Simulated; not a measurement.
Values are calculated unless marked as measured or tabulated.
All-electron atom: Cm50+ in [Kr] 4d10. Code: a radial shooting solver on a logarithmic mesh with Libxc functionals. Model: scalar-relativistic Kohn-Sham, r2SCAN, spin-polarised, spherical densities, finite nucleus; meta-GGA in the generalised Kohn-Sham scheme; Fermi nuclear charge, rms radius 5.8153 fm.

Radial electron density D(r) = 4 pi r^2 rho(r):

r (bohr)  D(r) (e/bohr)
0.001936          59.32
0.002183          67.10
0.002461          75.42
0.002775          84.17
0.003129          93.21
0.003528          102.3
0.003977          111.2
0.004485          119.6
0.005016          126.6
0.005656          132.8
0.006377          137.4
0.00719           140.1
0.008106          140.6
0.00914           139.1
0.01031           135.8
0.01162           131.4
0.0131            127.0
0.01477           123.7
0.01665           123.0
0.01878           126.0
0.02117           133.3
0.02368           144.0
0.0267            158.2
0.0301            172.8
0.03394           184.9
0.03827           191.2
0.04315           190.1
0.04865           181.7
0.05485           169.2
0.06185           157.7
0.06973           152.3
0.07862           155.8
0.08864           166.2
0.09995           176.5
0.1118            178.3
0.126             166.2
0.1421            140.5
0.1602            109.7
0.1807            85.77
0.2037            76.46
0.2297            80.35
0.259             87.56
0.292             87.10
0.3292            74.39
0.3712            53.23
0.4185            31.43
0.4681            15.97
0.5278            6.238
0.595             1.914
0.6709           0.4508
0.7564          0.07918
0.8529          0.01004
0.9616        0.0008847

D(r) has 4 maxima, at r = 0.00785, 0.0398, 0.107, 0.274 bohr, and minima at 0.0161, 0.0709, 0.207 bohr, inside which lie 1.83, 10.91, 29.03 electrons.

Timing: the calculation behind this took 0.17 s on one thread (processor not recorded).
